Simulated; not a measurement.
Compare A (`OC1[SiH2][Si]1(F)F`) with its isomer B (`O[SiH]1[SiH2]C1(F)F`).

Program: an electronic-structure code. Geometries: PBE0-D4/def2-TZVP. ΔE: electronic, gas phase. CCSD(T)/CBS adds triple-zeta CCSD(T) − MP2 to the extrapolated MP2 energy (def2 sets, frozen cores). DFT in def2-TZVPP. B3LYP here is the variant with VWN-RPA as its local correlation; programs differ in this. One conformer a species, not always the lowest. Close contacts that the SMILES don't draw, and that count in the energies: H···Si 1.63 Å in `O[SiH]1[SiH2]C1(F)F`.

Question: Which is lower in electronic energy at CCSD(T)/CBS, and by how much? (An estimate is asked.)

Answer: Computed: A, by 283.7 kJ/mol.

Question: Give E(B) − E(A) in kJ/mol with CCSD/def2-TZVPP, B3LYP-D4, PBE0-D4, HF/def2-TZVPP, r2SCAN-D4, ωB97M-V, CCSD(T)/def2-TZVPP. (Estimate.)

Answer: the program gave: CCSD/def2-TZVPP 282.9, B3LYP-D4 266.4, PBE0-D4 268.3, HF/def2-TZVPP 296.9, r2SCAN-D4 273.7, ωB97M-V 260.7, CCSD(T)/def2-TZVPP 279.0. None reverses the order clearly.

Largest T1 diagnostic: 0.015.

From PBE to PBE0 (25 % exact exchange), in def2-TZVPP and without D4, E(B) − E(A) moves by +14.5 kJ/mol. The D4 term adds −3.2 kJ/mol with B3LYP and −1.5 kJ/mol with PBE0; it sums over pairs of atoms, weighted by their polarisabilities, and B3LYP, whose exchange is more repulsive, gets the larger term.

Wall-clock times of runs on species here (10 atoms): PBE0-D4/def2-TZVPP single point (2 runs), 2 to 3.2 s each; B3LYP-D4/def2-TZVPP single point (2 runs), 3.1 to 4.7 s each; wB97M-V/def2-TZVPP single point (2 runs), 6.5 to 12 s each; CCSD(T)/def2-TZVPP single point (2 runs), 1.7 to 3.9 min each. They ran on 4 threads of AMD EPYC 9R45 or Arm Neoverse V2. The hosts were shared, so the times are rough. The program was a development build.
